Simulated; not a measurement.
Species: V+. Configuration: [Ar] 3d4 (the NIST ground configuration). Calculated with a radial shooting solver on a logarithmic mesh with Libxc functionals: non-relativistic Kohn-Sham, exchange-only PBE, spin-polarised, spherical densities, point nucleus; open shells are filled with parallel spins first.

Local quantities along the radius. ELF = 1/(1 + alpha^2) is the electron localisation function; alpha = (tau - tau_W)/tau_unif compares the Pauli kinetic energy density with that of the uniform gas (summed over spins).

r (bohr)    ELF    alpha
0.003308  1.000  0.01438
0.00379   1.000  0.01482
0.004377  1.000  0.01536
0.005014  1.000  0.01598
0.005745  1.000  0.01673
0.006634  1.000  0.01768
0.007601  1.000  0.01877
0.008708  1.000  0.02012
0.009977  1.000  0.02178
0.01152   0.999  0.02399
0.0132    0.999  0.02665
0.01512   0.999  0.03007
0.01747   0.999  0.03484
0.02001   0.998  0.04090
0.02293   0.998  0.04914
0.02648   0.996  0.06143
0.03033   0.994  0.07823
0.03475   0.990   0.1030
0.04014   0.980   0.1433
0.04598   0.960   0.2036
0.05268   0.918   0.2996
0.06084   0.822   0.4649
0.0697    0.665   0.7095
0.07986   0.476    1.050
0.09223   0.325    1.440
0.1057    0.269    1.648
0.1211    0.295    1.547
0.1398    0.408    1.204
0.1602    0.567   0.8731
0.1835    0.710   0.6397
0.2102    0.797   0.5041
0.2428    0.837   0.4418
0.2782    0.830   0.4531
0.3187    0.758   0.5650
0.3681    0.544   0.9160
0.4217    0.270    1.646
0.4831    0.146    2.423
0.5579    0.186    2.094
0.6392    0.400    1.225
0.7323    0.657   0.7232
0.8458    0.783   0.5258
0.969     0.810   0.4840
1.11      0.787   0.5195
1.282     0.714   0.6330
1.469     0.592   0.8300
1.683     0.435    1.140
1.944     0.282    1.595
2.227     0.184    2.106
2.551     0.124    2.655
2.946     0.083    3.327
3.375     0.053    4.209
3.867     0.031    5.607
4.43      0.015    8.014
5.117     0.006    12.85
5.862     0.002    22.36
6.716     0.001    44.03
7.756     0.000    105.5
8.886     0.000    284.5

On this mesh the ELF has minima near r = 0.11, 0.48 bohr, which separate the shells, and maxima near 0.24 (0.84), 0.97 (0.81).

The calculation behind this needed 0.19 s (wall time) on one thread of Arm Neoverse N1. The host was shared with other jobs.
